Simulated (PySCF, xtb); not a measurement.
Ga2(mu-OMe)2(H)4 (C₂H₁₀Ga₂O₂), SMILES C[O][GaH2].C[O][GaH2] (of the two monomers; the molecule is their bridged dimer), neutral, multiplicity 1.

GFN2-xTB (xtb) at its own geometry gives an orbital gap of 6.90 eV and a dipole moment of 0.19 D.

The structure is a stationary point at PBE-D3(BJ)/def2-SVP. The isomer is the one that the SMILES or the coordinates give; other isomers of the formula were not compared.

**Question.** What does r2SCAN/def2-TZVP (PySCF) give? (The exact figures need the calculation; the answer reports its results.)

**Answer.** gap 5.72 eV (levels -6.63 and -0.91 eV), dipole 0.09 D.
